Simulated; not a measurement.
The iridium ion Ir4+, 73 electrons, occupied as [Xe] 4f14 5d5. All-electron calculation, Dirac Kohn-Sham, PBE, spin-unpolarised, spherical densities, point nucleus; open shells are shared between the two j in proportion to 2j + 1. Program: a radial shooting solver on a logarithmic mesh with Libxc functionals.

Spin-orbit splittings of the eigenvalues, e(l+1/2) - e(l-1/2), with zeta = 2 splitting/(2l+1) and mean radii in bohr:

shell  occ.  splitting (eV)  zeta (eV)  <r> j=l-1/2  <r> j=l+1/2
2p        6            1628       1085      0.06017      0.06848
3p        6           356.4      237.6       0.1801       0.1954
3d       10           77.01      30.81       0.1705       0.1752
4p        6           84.30      56.20       0.4266       0.4603
4d       10           15.65      6.259       0.4718       0.4831
4f       14           3.126     0.8931       0.5303       0.5378
5p        6           13.98      9.323        1.052        1.143
5d        5           1.590     0.6360        1.460        1.498
5f        0         0.05388    0.01540        3.135        3.151
6p        0           2.343      1.562        2.568        2.739

Time and hardware: the run behind this needed 0.19 s (wall time) on one thread (processor not recorded).
